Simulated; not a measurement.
Effect of the nuclear size on the bohrium ion Bh3+, [Rn] 5f14 6d4. Calculated with a radial shooting solver on a logarithmic mesh with Libxc functionals: Dirac Kohn-Sham, LDA (Slater exchange, Perdew-Wang correlation), spin-unpolarised, spherical densities, finite nucleus; open shells fill j = l - 1/2 first; Fermi nuclear charge, rms radius 5.97 fm. The rms radius is varied about that value; shifts are against it.

rms radius (fm)  total energy shift (eV)  density at nucleus (e/bohr^3)  1s1/2 shift (meV)  2s1/2 shift (meV)  6s1/2 shift (meV)  6p1/2 shift (meV)  6d3/2 shift (meV)  7s1/2 (empty) shift (meV)  7p1/2 (empty) shift (meV)
4.9638                              -508                        2.6e+07            -186000             -37200               -165              -19.9               1.86                      -26.9                      -3.51
5.4297                              -276                      2.416e+07            -101000             -20200              -89.7              -10.8               1.01                      -14.6                      -1.91
5.9733                                 0                      2.234e+07              0.000              0.000              0.000              0.000              0.000                      0.000                      0.000
6.487                                265                      2.087e+07              96800              19400               86.0               10.5             -0.971                       14.0                       1.84
7.3113                               698                      1.891e+07             255000              51000                226               27.7              -2.56                       36.8                       4.87

Slopes of the eigenvalues against <r^2> in GHz/fm^2, as finite differences over the two radii next to the reference (eigenvalue slopes, not the field-shift constants of lines): 1s1/2 3790000, 2s1/2 759000, 6s1/2 3370, 6p1/2 409, 6d3/2 -38.0, 7s1/2 (empty) 548, 7p1/2 (empty) 72.0.

Time and hardware: 5 timed runs behind this took 0.2 s of wall time each, on one thread (processor not recorded).
